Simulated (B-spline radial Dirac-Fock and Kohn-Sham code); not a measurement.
# Sg: input and output of one calculation

ΔSCF core binding energies without Breit or QED terms, calculated with a radial finite-basis atomic code. Keys: rel is the Hamiltonian (dirac, or spin-free x2c and nr, where L3 and M5 stand for the whole 2p and 3d shells), method is hf or an exchange,correlation pair (spin-unpolarised, also for the hole states), nuc the nuclear model, radius_factor scales its radius, rmax is the box in bohr, h the logarithmic mesh step, order the B-spline order, points the quadrature points per cell, c_factor scales the speed of light, and damp, ndamp, maxit and tol steer the iteration. The run stops when the commutator error falls below 10·tol·max(1, Z/10), or the numerical noise floor, and the energy has settled to about 1e-8 Ha; the virial ratio is −V/T.

Input (task.json):

```json
{"items": [{"Z": 106, "q": 0, "cfg": [[1, 0, 2], [2, 0, 2], [2, 1, 6], [3, 0, 2], [3, 1, 6], [3, 2, 10], [4, 0, 2], [4, 1, 6], [4, 2, 10], [4, 3, 14], [5, 0, 2], [5, 1, 6], [5, 2, 10], [5, 3, 14], [6, 0, 2], [6, 1, 6], [6, 2, 4], [7, 0, 2]], "A": 269, "rrms": 5.9666, "do": "settings", "holes": ["K", "L3", "M5"],
  "settings": [{"rel": "dirac", "method": "pw91,pw91", "nuc": "fermi", "radius_factor": 1.0, "rmax": 30.0, "h": 0.3, "order": 7, "points": 10, "c_factor": 1.0, "maxit": 60, "damp": 0.5, "ndamp": 3, "tol": 1e-08}]}]}
```

Command: `python xray2_run.py task.json out`

Ground-state iterations:

```
iter   energy (Ha)        error
   1   -40743.42059171  5.72e+00
   2   -40745.43749728  2.02e+00
   3   -40748.05411037  1.06e+00
   4   -40748.42785259  5.80e-01
   5   -40748.36255172  7.13e-02
   6   -40748.18034880  1.06e-01
   7   -40748.46276698  2.42e-02
   8   -40748.46646363  9.13e-03
   9   -40748.46911645  2.21e-03
  10   -40748.46928051  2.30e-04
  11   -40748.46928301  2.26e-05
  12   -40748.46928304  1.76e-06
  13   -40748.46928304  4.29e-08
```

The ground state converged in 13 iterations, with total energy -40748.46928 Ha, virial ratio 1.74139 and highest orbital energy -3.26 eV. ΔSCF binding energies: K (1s) 166123.0 eV, L3 (2p3/2) 23950.7 eV, M5 (3d5/2) 5271.8 eV.
